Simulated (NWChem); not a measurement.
Isomers of C4H4N2, each optimised at B3LYP/6-31G* with NWChem, gas phase unless a solvent is named. Flexible species stand in one conformer each, which need not be the lowest. Pople sets run with spherical d functions.

A: C=C1C=NC=N1
B: N#CCCC#N
C: C=C1N=CC=N1
D: C(=C(C#N)N)=C

Rank them by SMD solvation free energy in toluene, B3LYP/6-31G* (kcal/mol), lowest first.

A (-6.7), B (-6.4), C (-5.3), D (-4.5)
